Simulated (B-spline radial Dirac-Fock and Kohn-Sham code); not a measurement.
## Compton profile of Np⁵⁸⁺

System: Np⁵⁸⁺ in the configuration [Ar] 3d10 4s2 4p5.

The run's input, task.json:

```json
{"items": [{
  "Z": 93,
  "q": 58,
  "cfg": [[1, 0, 2], [2, 0, 2], [2, 1, 6], [3, 0, 2], [3, 1, 6], [3, 2, 10], [4, 0, 2], [4, 1, 5]],
  "A": 237,
  "rrms": 5.7436,
  "do": ["scatter"],
  "s": [0.0, 0.08, 0.09, 0.11, 0.13, 0.16, 0.19, 0.23, 0.27, 0.33, 0.39, 0.47, 0.56, 0.67, 0.8, 0.96, 1.15, 1.37, 1.64, 1.96, 2.35, 2.81, 3.36],
  "pz": [0, 0.1, 0.2, 0.3, 0.4, 0.5, 0.6, 0.8, 1.0, 1.2, 1.4, 1.6, 1.8, 2.0, 2.5, 3.0, 4.0, 5.0, 7.0, 10.0, 15.0, 20.0, 30.0, 40.0, 60.0, 100.0],
  "hv_scatter": [10000, 20000, 30000, 50000, 100000, 200000, 500000, 1000000]
}]}
```

Command: `python xray_run.py task.json out`

Method: the impulse approximation on Dirac-Fock densities. Computed with a radial B-spline solver. pz is in atomic units of momentum; subshell profiles are per electron, for a selection of subshells; open shells are spread over both j values by their weights.

| pz | J total | J 3s1/2 | J 3d5/2 | J 4p1/2 | J 4p3/2 |
| --- | --- | --- | --- | --- | --- |
| 3 | 1.114 | 0.0487 | 0.0241 | 0.0580 | 0.0610 |
| 4 | 1.037 | 0.0438 | 0.0241 | 0.0533 | 0.0548 |
| 5 | 0.9490 | 0.0382 | 0.0241 | 0.0460 | 0.0456 |
| 7 | 0.7789 | 0.0268 | 0.0238 | 0.0280 | 0.0250 |
| 10 | 0.6020 | 0.0133 | 0.0227 | 0.00963 | 0.00855 |
| 15 | 0.4137 | 0.00501 | 0.0177 | 0.00585 | 0.00651 |
| 20 | 0.2637 | 0.00449 | 0.0111 | 0.00369 | 0.00291 |
| 30 | 0.1151 | 0.00251 | 0.00312 | 0.000498 | 0.000526 |
| 40 | 0.05840 | 0.000672 | 0.000776 | 0.000362 | 0.000467 |
| 60 | 0.01997 | 0.000142 | 5.98e-05 | 0.000192 | 0.000147 |
| 100 | 0.004799 | 9.00e-05 | 1.18e-06 | 2.71e-05 | 1.09e-05 |

Q: What is the peak value J(0), and which subshell contributes most to it?

A: J(0) = 1.221. The 4p3/2 subshell gives the largest part, 18 %.

Mean momentum ⟨p⟩ by subshell (a.u.): 1s1/2 114, 2s1/2 40.5, 2p1/2 52.4, 2p3/2 41.9, 3s1/2 20.5, 3p1/2 24.2, 3p3/2 21.2, 3d3/2 25.3, 3d5/2 24.4, 4s1/2 12.6, 4p1/2 14.1, 4p3/2 13.0.
